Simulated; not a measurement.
Reactions of `CO[SiH](C)C`.

Gas-phase electronic energies from the program, PBE0-D4/def2-TZVP geometries. CCSD(T)/CBS is the MP2 limit (def2-TZVPP, def2-QZVPP) plus CCSD(T) − MP2 in def2-TZVPP, frozen cores. This one scheme is used for every species. For Ge outer-core shells are correlated without core-valence functions, which leaves a few kJ/mol of doubt a bond. Scalar relativity is left out up to krypton. One conformer a species, not always the lowest.

(1) Order these by ΔE at CCSD(T)/CBS, lowest first. (An estimate is asked.)
A. `CO[SiH](C)C` + `C[SiH](O)S` → `CO[SiH](C)S` + `CO[SiH2]C`
B. `CO[SiH](C)C` + `CNC` → `CN(C)[SiH](C)C` + CH₃OH
C. `CO[SiH](C)C` + H–F → `CO[SiH](C)F` + CH₄
D. `CO[SiH](C)C` + H₂O → `CO[SiH](C)O` + CH₄
E. `CO[SiH](C)C` + `C[O][GeH]([NH2])[Cl]` → `C[NH][GeH]([Cl])[O]C` + `CO[SiH2]C`
F. `CO[SiH](C)C` + `S[SiH2]Cl` → `C[SiH](C)S[SiH2]Cl` + CH₃OH

Largest T1 diagnostic: 0.011, for `CO[SiH](C)S`.

Answers

(1) C (-160.8 kJ/mol), D (-112.0 kJ/mol), F (+22.2 kJ/mol), B (+49.4 kJ/mol), E (+87.6 kJ/mol), A (+106.6 kJ/mol).

Wall-clock times of runs on species here: PBE0-D4/def2-TZVP vibrational analysis (10 runs), 0.8 s to 3.8 min each. They ran on 2 to 4 threads of Arm Neoverse V1 or Arm Neoverse V2 (where recorded). Some shared hosts; development build.
